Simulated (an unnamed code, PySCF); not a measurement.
C4H11AlO2, singlet, geometry from GFN2-xTB (such geometries of metal compounds can be far from the true shape). Base run: CASSCF(2,2)/STO-3G (PySCF).

Input for PySCF:
```python
from pyscf import gto, scf, mcscf
import numpy

mol = gto.Mole()
mol.atom = '''
    Al    1.010062   -0.367821    0.035039
    O     1.990292    0.010788   -1.231660
    H     2.532741    0.248658   -1.968172
    O     1.405218   -1.321467    1.316930
    H     1.617665   -1.863494    2.061554
    C    -0.908111    0.354397   -0.021215
    C    -1.834459   -0.662295   -0.699789
    C    -1.418498    0.598417    1.399296
    C    -0.954057    1.658596   -0.817413
    H    -2.858658   -0.282955   -0.726425
    H    -1.834076   -1.606559   -0.158369
    H    -1.514528   -0.854573   -1.722279
    H    -1.346791   -0.310852    1.993423
    H    -0.834639    1.373086    1.893522
    H    -2.464373    0.912400    1.380758
    H    -0.365281    2.432585   -0.328028
    H    -0.553454    1.510640   -1.818688
    H    -1.982741    2.013471   -0.910229
'''
mol.basis = 'sto-3g'
mol.charge = 0
mol.spin = 0
mol.verbose = 4
mol.build()

mf = scf.RHF(mol)
mf.kernel()
mc = mcscf.CASSCF(mf, 2, 2)
mc.fix_spin_(ss=0.0)
mc.kernel()
occ = numpy.linalg.eigvalsh(mc.fcisolver.make_rdm1(mc.ci, mc.ncas, mc.nelecas))[::-1]
ss = mc.fcisolver.spin_square(mc.ci, mc.ncas, mc.nelecas)[0]
print('natural occupations', occ.round(4), ' <S^2>', round(ss, 4))
```

Programs used: unnamed code, PySCF; a row that names a program was run with it.

Variants of this job, named by their change:

| change | ΔE vs base (mEh) | natural occupations | <S^2> of the state | outcome |
|---|---|---|---|---|
| base | 0.000 | 1.97 0.03 | 0.00 | converged |
| active space = 4 electrons, 6 orbitals | [?] | [?] | 0.00 | converged |
| conv_tol = 1e-5 | 0.000 | 1.97 0.03 | 0.00 | converged |
| correction = SC-NEVPT2 | [?] | 1.97 0.03 | 0.00 | converged |
| solver = newton | - | - | - | not converged |
| active space = 6 electrons, 6 orbitals | - | - | - | not converged |
| active space = 10 electrons, 8 orbitals | - | - | - | not converged |
| start = MP2 natural orbitals | 0.000 | 1.97 0.03 | 0.00 | converged |
| active space = 6 electrons, 4 orbitals | -0.463 | 2.00 2.00 1.97 0.03 | 0.00 | converged |
| active space = 2 electrons, 4 orbitals | -1.284 | 1.97 0.03 0.00 0.00 | 0.00 | converged |
| code = unnamed | 0.034 | - | - | converged |

Q: What belongs in the gaps?

A: 
- active space = 4 electrons, 6 orbitals, ΔE vs base (mEh): -18.572
- active space = 4 electrons, 6 orbitals, natural occupations: 1.98 1.97 0.03 0.02 0.00 0.00
- correction = SC-NEVPT2, ΔE vs base (mEh): -288.9

Active orbitals are taken around the Fermi level unless the row says otherwise; CASSCF can end in different local minima, and two programs can end on different orbitals. State-averaged rows give the lowest state.
